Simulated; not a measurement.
The numbers below are computed, except where a source is named.
All-electron atom: Yb4+ in [Xe] 4f12. Level of theory: scalar-relativistic Kohn-Sham, LDA (Slater exchange, VWN5 correlation), spin-unpolarised, spherical densities, finite nucleus; Fermi nuclear charge, rms radius 5.3108 fm (a radial shooting solver on a logarithmic mesh with Libxc functionals).

Radial electron density D(r) = 4 pi r^2 rho(r):

```
   r/bohr * D(r) (the largest magnitude, 127, reaches the edge; | marks zero)
 0.001301 |   *
 0.001515 |    *
 0.001749 |     *
 0.002036 |       *
 0.002352 |        *
 0.002738 |           *
 0.003162 |             *
 0.003681 |                *
 0.004251 |                   *
 0.004949 |                      *
 0.005715 |                          *
 0.006653 |                              *
 0.007684 |                                 *
 0.008945 |                                    *
  0.01033 |                                      *
  0.01203 |                                        *
  0.01389 |                                        *
  0.01617 |                                       *
  0.01882 |                                      *
  0.02174 |                                    *
  0.02531 |                                   *
  0.02923 |                                    *
  0.03403 |                                       *
   0.0393 |                                           *
  0.04575 |                                                *
  0.05283 |                                                     *
  0.06151 |                                                      *
  0.07103 |                                                    *
  0.08269 |                                               *
   0.0955 |                                           *
   0.1112 |                                         *
   0.1284 |                                           *
   0.1495 |                                               *
   0.1726 |                                                 *
    0.201 |                                            *
   0.2321 |                                    *
   0.2702 |                           *
    0.312 |                       *
   0.3633 |                        *
   0.4229 |                           *
   0.4884 |                           *
   0.5686 |                      *
   0.6566 |                 *
   0.7644 |           *
   0.8828 |        *
    1.028 |      *
    1.187 |    *
    1.382 |   *
    1.596 |  *
    1.858 |*
    2.146 |*
    2.498 *
    2.885 *
    3.358 *
    3.878 *
    4.515 *
```

D(r) has 4 maxima, at r = 0.0135, 0.0605, 0.169, 0.454 bohr, and minima at 0.0257, 0.110, 0.322 bohr, inside which lie 1.91, 11.14, 29.67 electrons.

Time and hardware: the run behind this took 0.11 s of wall time on one thread (processor not recorded).
